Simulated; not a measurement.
The gradient vanishes at this geometry of [NbH6]−.

```xyz
7

Nb     0.0000     0.0000     0.0000
H      1.4496     0.0000     1.1060
H     -0.7248     1.2554     1.1060
H     -0.7248    -1.2554     1.1060
H      1.4496     0.0000    -1.1060
H     -0.7248     1.2554    -1.1060
H     -0.7248    -1.2554    -1.1060
```
Charge -1, spin multiplicity 1.

Task: Minimum or saddle, according to PBE-D3(BJ)/def2-TZVPD with def2 ECPs, restricted?

Result: Saddle of order 3, 721i, 151i, 151i cm⁻¹. Vibrational wavenumbers (cm⁻¹): 721i, 151i, 151i, 482, 483, 692, 692, 771, 779, 1563, 1563, 1589 (the lowest ones). The lowest imaginary mode moves all six H atoms equally, closing one H3 triangle and opening the other. Stepping along it and relaxing lowers the energy by 47.4 kJ/mol: the bonds are kept, in a shape that is six-coordinate with largest angles of 124° and 124° (that point against this one: H–Nb 1.76/1.83 against 1.82 Å; sorted bond angles differing by up to 22°), and the point group is then C3v (minimum). The finite-difference Hessian keeps the D3 coordination weights fixed.
